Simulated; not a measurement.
`Sc1ccc(C#Cc2ccc(C#Cc3ccccc3)cc2)cc1`, relaxed as a singlet with RKS r2SCAN-D4/def2-SVP, starting from the GFN2-xTB geometry. Force threshold 0.03 eV/Å.

Start:

```xyz
37

S     9.5797    1.2281    0.6050
C     7.8361    0.9392    0.5452
C     7.0548    0.9408    1.6939
C     5.6939    0.7340    1.5993
C     5.0938    0.5232    0.3571
C     3.6956    0.3465    0.2585
C     2.4968    0.2275    0.1688
C     1.0956    0.0836    0.0608
C     0.5136   -1.1853    0.1078
C    -0.8526   -1.3272    0.0007
C    -1.6680   -0.2039   -0.1559
C    -3.0684   -0.3522   -0.2645
C    -4.2659   -0.4827   -0.3536
C    -5.6671   -0.6387   -0.4597
C    -6.4642   -0.6251    0.6856
C    -7.8329   -0.7780    0.5761
C    -8.4199   -0.9466   -0.6681
C    -7.6319   -0.9634   -1.8083
C    -6.2622   -0.8106   -1.7101
C    -1.0859    1.0650   -0.2035
C     0.2807    1.2075   -0.0960
C     5.8902    0.5062   -0.7903
C     7.2495    0.7136   -0.6958
H     9.6573    1.3895    1.9250
H     7.5078    1.1080    2.6610
H     5.0846    0.7399    2.4909
H     1.1448   -2.0536    0.2303
H    -1.3029   -2.3084    0.0355
H    -6.0003   -0.4938    1.6526
H    -8.4474   -0.7662    1.4650
H    -9.4908   -1.0639   -0.7476
H    -8.0882   -1.0958   -2.7791
H    -5.6421   -0.8237   -2.5949
H    -1.7170    1.9333   -0.3258
H     0.7321    2.1887   -0.1324
H     5.4321    0.3357   -1.7533
H     7.8688    0.7085   -1.5800
```

```
step  energy (eV)  largest force component (eV/Å)  SCF passes
   1  -33840.3863                           1.116          28
   2  -33840.5639                           0.319          22
   3  -33840.5782                           0.100          22
   4  -33840.5787                           0.045          23
   5  -33840.5789                           0.044          23
   6  -33840.5792                           0.023          22
```

Force components are those of the run's own axes.

End:

```xyz
37

S     9.698    1.151    0.606
C     7.946    0.933    0.563
C     7.138    0.962    1.713
C     5.762    0.784    1.610
C     5.146    0.571    0.358
C     3.738    0.395    0.255
C     2.524    0.255    0.164
C     1.114    0.096    0.057
C     0.524   -1.187    0.103
C    -0.853   -1.340   -0.002
C    -1.695   -0.216   -0.156
C    -3.106   -0.372   -0.264
C    -4.320   -0.504   -0.355
C    -5.733   -0.658   -0.463
C    -6.547   -0.640    0.690
C    -7.929   -0.789    0.578
C    -8.523   -0.959   -0.677
C    -7.725   -0.978   -1.825
C    -6.342   -0.829   -1.726
C    -1.105    1.067   -0.201
C     0.271    1.219   -0.096
C     5.969    0.542   -0.790
C     7.344    0.720   -0.690
H     9.801    1.320    1.942
H     7.587    1.126    2.697
H     5.143    0.809    2.511
H     1.166   -2.064    0.222
H    -1.299   -2.337    0.034
H    -6.079   -0.507    1.669
H    -8.548   -0.773    1.480
H    -9.607   -1.075   -0.760
H    -8.184   -1.110   -2.809
H    -5.715   -0.844   -2.620
H    -1.748    1.943   -0.321
H     0.718    2.216   -0.133
H     5.511    0.377   -1.769
H     7.960    0.695   -1.594
```

By distances, no bond broke or formed. The bond that changes most is S1–H24, from 1.33 to 1.35 Å (atoms count from 1).

No frequencies were taken in this run, so the end may be a saddle point.

Run time 39 s (2 threads of AMD EPYC 7R13 on a shared host and a share (18 GiB) of an NVIDIA H100 80GB HBM3), peak host memory 1.1 GiB.
